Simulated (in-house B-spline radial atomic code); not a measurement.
**Bh VIII (Bh7+): [Rn] 5f13 8g1 (an excited or competing configuration)**

Level of theory: Dirac-Hartree-Fock, average of configuration, Fermi nucleus of rms radius 5.97332 fm; calculated with a radial B-spline atomic code at the basis-set limit.

Screening seen three ways: the hydrogenic charge with the same mean radius, Z_r = [3n² - l(l+1)]/(2<r>), the one with the same energy, Z_e = n√(-2ε), and Slater's rules. Values are occupation-weighted means over j. An effective charge above Z reflects the relativistic contraction of the inner shells.

```csv
shell,electrons,ε (eV),<r> (bohr),Z_r,Z_e,Slater
1s,2,-170350,0.0107,140.23,111.90,106.70
2s,2,-34164,0.04393,136.58,100.22,102.85
2p,6,-27535,0.04292,116.50,89.97,102.85
3s,2,-9212.1,0.1156,116.73,78.06,95.75
3p,6,-7381.6,0.1223,102.21,69.88,95.75
3d,10,-5753,0.1147,91.55,61.69,85.85
4s,2,-2688.6,0.2486,96.53,56.23,79.25
4p,6,-2077.7,0.2716,84.69,49.43,79.25
4d,10,-1471.9,0.284,73.93,41.60,67.85
4f,14,-948.21,0.2721,66.16,33.39,56.45
5s,2,-761.2,0.5002,74.97,37.40,49.35
5p,6,-556.06,0.565,64.60,31.96,49.35
5d,10,-340.48,0.6501,53.07,25.01,35.85
6s,2,-215.68,1.038,52.03,23.89,18.20
6p,6,-154.85,1.23,43.10,20.24,18.20
5f,13,-153.91,0.8003,39.36,16.82,24.80
8g,1,-14.288,9.979,8.62,8.20,-
```

The least bound orbital is 8g7/2 at -14.28 eV, and it is also the most diffuse (<r> = 9.984 bohr).

Spin-orbit splittings of the orbital energies (j = l + 1/2 above j = l - 1/2 when positive): 2p 8397 eV, 3p 2024 eV, 3d 363.2 eV, 4p 571.6 eV, 4d 97.16 eV, 4f 27.66 eV, 5p 155.9 eV, 5d 23.28 eV, 6p 34.27 eV, 5f 4.407 eV, 8g -0.01475 eV.

For the 1s electron the small component carries 18.3 % of the norm, the zero-frequency Breit interaction raises the level by 883.2 eV, self-energy by 672.7 eV, and vacuum polarisation lowers it by 215.9 eV.

Run time: the calculation behind this took 3.1 s of wall time on one thread (processor not recorded).
